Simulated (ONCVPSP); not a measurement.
## Logarithmic derivatives: copper, ONCV

* Element: copper (Cu)
* Generator: ONCVPSP 4.0.1
* Type: optimised norm-conserving Vanderbilt (ONCV)
* Functional: Wu-Cohen
* Relativity: scalar-relativistic
* Frozen core: [Ne]
* Valence charge: 19
* Reference configuration: 3s2 3p6 3d10 4s0.5 4p0.5
* Partial waves: 3s+4s: rc 1.40 bohr, ncon 4, nbas 8, qcut 8.6 1/bohr, 2 projectors; 3p+4p: rc 1.30 bohr, ncon 5, nbas 8, qcut 12.1 1/bohr, 2 projectors; 3d: rc 1.05 bohr, ncon 4, nbas 9, qcut 15.9 1/bohr, 2 projectors, debl 1.1 Ha
* Local potential: polynomial inside 0.90 bohr (lpopt 5, dvloc0 4 Ha)
* Core correction: Teter function, fcfact 5, rcfact 1.65

The phase is arctan(r·R′/R) of the radial function R(r), unwrapped; energies in Ha, scanned from -6 to 5 Ha. A pole is an energy at which the radial function vanishes at the test radius. The pseudo phase is shifted by a multiple of π to meet the all-electron one at the reference energy, and phase errors are pseudo minus all-electron; the curves can meet again beyond the range given. Levels narrower than the energy grid can be missing from the lists of poles.

```tsv
channel	radius (bohr)	reference energy (Ha)	poles, all-electron	poles, pseudo	unbroken range about the reference energy with phases within 0.05 rad	phase error 1 Ha above the reference energy (rad)
s	1.42	-0.20	-4.00	-4.00	the whole range	-0.000
p	1.32	-0.04	-2.16	-2.16	the whole range	+0.000
d	1.06	-0.23	1.55	1.55	the whole range	-0.000
```

Phases in the d channel:

| E (Ha) | all-electron | pseudo |
| --- | --- | --- |
| -5.96 | 1.187 | 1.187 |
| -5.40 | 1.157 | 1.157 |
| -4.84 | 1.118 | 1.118 |
| -4.28 | 1.069 | 1.069 |
| -3.72 | 1.001 | 1.001 |
| -3.16 | 0.903 | 0.903 |
| -2.60 | 0.751 | 0.751 |
| -2.04 | 0.492 | 0.492 |
| -1.48 | 0.045 | 0.045 |
| -0.92 | -0.541 | -0.541 |
| -0.36 | -0.993 | -0.993 |
| 0.20 | -1.259 | -1.259 |
| 0.76 | -1.421 | -1.421 |
| 1.32 | -1.533 | -1.533 |
| 1.88 | -1.619 | -1.619 |
| 2.44 | -1.693 | -1.693 |
| 3.00 | -1.764 | -1.764 |
| 3.56 | -1.840 | -1.839 |
| 4.12 | -1.927 | -1.926 |
| 4.68 | -2.037 | -2.036 |

Time and hardware: the ONCVPSP run behind this took 4.7 s on one thread (processor not recorded).
